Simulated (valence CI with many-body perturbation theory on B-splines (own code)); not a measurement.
## Level structure of Fr XXXVIII

Calculated by configuration interaction combined with many-body perturbation theory (CI+MBPT): four valence electrons over a frozen Dirac-Fock core [Kr] 4d10, a basis of 7 s, 7 p, 7 d, 7 f, 4 g, 2 h functions for each j, with the one-electron correlation potential Σ1, the two-electron term Σ2, the three-electron term Σ3, Breit, model QED; selected CI, second order for the rest, scaled by the run's own slope (own B-spline code, finite nucleus).

No measured spectrum was set against this ion. As an estimate, large intervals hold to a few tenths of a per cent, small ones and those within an open d or f shell to about a per cent. Excitations out of the core, of the other parity, are not computed and may begin above about 222 eV (a cautious bound); beyond it only levels of the ground parity were kept, without lifetimes.

Levels 1 to 45 of 123, with energies above the lowest level, (4f5/2^4) J=4. "Leading %" is the weight of the configuration and term that name the level; weights of strongly mixed levels are sums over their largest components and can fall short. In the jj column 3d3/2^4 stands for four electrons in 3d with j = 3/2. Lifetimes count E1, E2, E3, M1 and M2 decay at the calculated energies, and are blank where another channel may lead or the interval is too uncertain; long ones can be off by a factor of two.

```csv
No.,Configuration,Term,J,E (eV),Leading %,Lifetime,Leading jj
1,4f4,5I,4,0.000,56,,4f5/2^4 (85 %)
2,4f4,3F,2,5.332,33,29.7 s,4f5/2^4 (95 %)
3,4f4,5I,5,7.008,79,126 μs,4f5/2^3 4f7/2 (91 %)
4,4f4,5I,4,10.618,26,118 μs,4f5/2^3 4f7/2 (82 %)
5,4f4,5I,6,10.662,55,989 μs,4f5/2^3 4f7/2 (73 %)
6,4f4,5F,1,11.236,67,359 μs,4f5/2^3 4f7/2 (96 %)
7,4f4,3K,7,12.120,38,24.6 ms,4f5/2^3 4f7/2 (84 %)
8,4f4,3G,3,12.634,37,306 μs,4f5/2^3 4f7/2 (96 %)
9,4f4,5G,2,12.980,45,303 μs,4f5/2^3 4f7/2 (95 %)
10,4f4,3K,8,13.044,28,189 ms,4f5/2^3 4f7/2 (90 %)
11,4f4,5G,3,13.531,46,117 μs,4f5/2^3 4f7/2 (97 %)
12,4f4,5S,2,14.171,32,614 μs,4f5/2^3 4f7/2 (86 %)
13,4f4,3P,0,15.063,52,231 ms,4f5/2^4 (90 %)
14,4f4,3G,5,16.026,28,367 μs,4f5/2^3 4f7/2 (81 %)
15,4f4,3K,6,17.546,50,56.7 μs,4f5/2^2 4f7/2^2 (81 %)
16,4f4,5F,4,18.221,43,267 μs,4f5/2^3 4f7/2 (57 %)
17,4f4,5I,7,19.117,52,102 μs,4f5/2^2 4f7/2^2 (74 %)
18,4f4,3M,8,20.325,40,134 μs,4f5/2^2 4f7/2^2 (79 %)
19,4f4,5D,1,21.094,72,215 μs,4f5/2^3 4f7/2 (92 %)
20,4f4,5G,4,21.235,53,62.0 μs,4f5/2^2 4f7/2^2 (74 %)
21,4f4,3H,4,21.566,27,110 μs,4f5/2^3 4f7/2 (56 %)
22,4f4,5F,2,21.786,41,69.0 μs,4f5/2^2 4f7/2^2 (88 %)
23,4f4,3G,3,22.080,46,68.8 μs,4f5/2^2 4f7/2^2 (95 %)
24,4f4,5G,5,22.129,32,97.2 μs,4f5/2^2 4f7/2^2 (64 %)
25,4f4,5F,5,22.533,39,143 μs,4f5/2^2 4f7/2^2 (65 %)
26,4f4,3F,2,22.571,29,90.3 μs,4f5/2^2 4f7/2^2 (80 %)
27,4f4,3H,6,22.919,36,564 μs,4f5/2^3 4f7/2 (66 %)
28,4f4,3P,1,23.068,63,90.2 μs,4f5/2^2 4f7/2^2 (94 %)
29,4f4,5D,3,23.394,32,262 μs,4f5/2^2 4f7/2^2 (63 %)
30,4f4,3M,9,23.958,69,141 μs,4f5/2^2 4f7/2^2 (99 %)
31,4f4,3L,8,24.055,65,242 μs,4f5/2^2 4f7/2^2 (95 %)
32,4f4,3F,4,24.621,49,111 μs,4f5/2^2 4f7/2^2 (85 %)
33,4f4,3P,0,24.705,92,282 μs,4f5/2^2 4f7/2^2 (97 %)
34,4f4,3H,5,24.747,49,128 μs,4f5/2^2 4f7/2^2 (77 %)
35,4f4,5D,2,24.922,34,74.2 μs,4f5/2^2 4f7/2^2 (72 %)
36,4f4,3I,6,25.411,58,178 μs,4f5/2^2 4f7/2^2 (92 %)
37,4f4,3F,2,25.480,31,86.7 μs,4f5/2^2 4f7/2^2 (75 %)
38,4f4,3I,7,26.536,50,162 μs,4f5/2^2 4f7/2^2 (90 %)
39,4f4,3F,3,27.379,35,214 μs,4f5/2^2 4f7/2^2 (65 %)
40,4f4,3H,6,27.443,47,138 μs,4f5/2^2 4f7/2^2 (66 %)
41,4f4,3M,10,27.958,63,2.82 ms,4f5/2^2 4f7/2^2 (88 %)
42,4f4,3H,4,28.483,30,82.4 μs,4f5/2^2 4f7/2^2 (68 %)
43,4f4,3K,7,28.490,60,39.5 μs,4f5/2 4f7/2^3 (86 %)
44,4f4,3K,6,29.039,42,151 μs,4f5/2^2 4f7/2^2 (71 %)
45,4f4,3H,4,29.071,46,108 μs,4f5/2^2 4f7/2^2 (73 %)
```

Where two levels of one J and parity lie close, their mixing, g and order are uncertain.

The ionisation energy to 4f3 4I°_9/2 of the next ion comes out as 1583.7 eV (NIST: 1600 ± 80 eV (theoretical)). All 123 levels together are meant to be complete up to 222.229 eV.

Time and hardware: the run behind this took 3.6 min (wall time) on one thread of Intel Xeon at 2.3 GHz. The host was shared with other jobs.
